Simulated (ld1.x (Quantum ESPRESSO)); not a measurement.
**Cutoff test, H, PAW**

| Quantity | Value |
| --- | --- |
| Element | H |
| Generator | ld1.x (Quantum ESPRESSO) 7.5 |
| Type | PAW |
| Functional | PBE |
| Relativity | scalar-relativistic |
| Frozen core | none |
| Valence charge | 1 |
| Reference configuration | 1s1 |
| Partial waves | 1s (bound): rcut 0.95, rcutus 1.10 bohr; 1s channel at 4 Ry: rcut 0.95, rcutus 1.10 bohr; 2p channel at -0.05 Ry: rcut 1.00, rcutus 1.05 bohr; 2p channel at 0.85 Ry: rcut 1.00, rcutus 1.05 bohr |
| Local potential | all-electron potential smoothed inside 0.90 bohr (lloc = -2) |
| Core correction | none |
| Augmentation charge | BESSEL, radius 0.95 bohr |

The pseudo-atom Hamiltonian at the reference potential is diagonalised in spherical Bessel functions j_l(qr) that vanish at 20 bohr, with q² up to the cutoff. All-electron valence levels (Ry): 1s -0.4772.

**Question.** How do the lowest levels (Ry) of each channel move with the cutoff, and are there ghosts?

**Answer.**

| cutoff (Ry) | s #1 | s #2 | p #1 | p #2 | d #1 | f #1 | f #2 | Σ f·Δε (mRy) |
| --- | --- | --- | --- | --- | --- | --- | --- | --- |
| 8 | -0.4373 | 0.0120 | 0.0294 | 0.1001 | 0.0773 | 0.1194 | 0.2591 | 39.9 |
| 10 | -0.4500 | 0.0113 | 0.0294 | 0.1001 | 0.0773 | 0.1194 | 0.2591 | 27.2 |
| 15 | -0.4655 | 0.0105 | 0.0294 | 0.1000 | 0.0773 | 0.1194 | 0.2591 | 11.7 |
| 18 | -0.4715 | 0.0102 | 0.0294 | 0.1000 | 0.0773 | 0.1194 | 0.2591 | 5.7 |
| 21 | -0.4738 | 0.0101 | 0.0294 | 0.1000 | 0.0773 | 0.1194 | 0.2591 | 3.4 |
| 25 | -0.4753 | 0.0100 | 0.0294 | 0.1000 | 0.0773 | 0.1194 | 0.2591 | 1.9 |
| 35 | -0.4769 | 0.0099 | 0.0294 | 0.1000 | 0.0773 | 0.1194 | 0.2591 | 0.2 |
| 40 | -0.4771 | 0.0099 | 0.0294 | 0.1000 | 0.0773 | 0.1194 | 0.2591 | 0.1 |
| 400 | -0.4772 | 0.0099 | 0.0294 | 0.1000 | 0.0773 | 0.1194 | 0.2591 | 0.0 |

Result: no extra level below or beside the all-electron valence levels (s, p, d, f tested); 10 mRy is reached at 18 Ry and 1 mRy at 30 Ry.

Cost: the run behind this needed 0.36 s on one thread (processor not recorded).
